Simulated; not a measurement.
Input (RPA@PBE/def2-QZVPP):
A basis named .json is the Basis Set Exchange file of that set.

Input:
```yaml
crystal:
  periodic: [false, false, false]
  atoms:
    - {symbol: Ge, position_ang: [-0.00000000, -0.00000000, -1.50938001]}
    - {symbol: I, position_ang: [0.00000000, 0.00000000, 0.91132378]}
basis:
  gaussian:
    orbitals: def2-QZVPP.json
hamiltonian:
  xc: pbe
total_charge: 1
magnetization: {spin_polarized: false}
correlation: {method: rpa, electrons: outside_noble_gas}
```

Output:

```
Functional definition: PBE
integrals: 0.23 GiB planned
1127 factors; integrals over basis functions are off by at most 6.9e-4 eV
mean field: 0.96 GiB planned
mean field evaluation 1: about -64601.5560 eV, gradient 3.5e1 eV
mean field evaluation 2: about -64601.5506 eV, gradient 3.5e1 eV
mean field evaluation 4: about -64602.5234 eV, gradient 2.8e1 eV
mean field evaluation 8: about -64604.7808 eV, gradient 7.0e-1 eV
mean field evaluation 16: about -64604.7821 eV, gradient 2.3e-4 eV
mean field evaluation 32: about -64578.1304 eV, gradient 2.3e1 eV
mean field -64604.78205189 eV, -2374.1819497129 hartree, gradient 4.2e-6 eV, S^2 0.000000; 0 other end points of the search recorded, 0 dependent functions left out
23 core orbitals not correlated
reference -64539.76166390 eV, -2371.7924945266 hartree; 5, 5 occupied and 143, 143 virtual orbitals, 1127 factors
Total energy: -64551.02976479 eV, -2372.2065895966 hartree
```
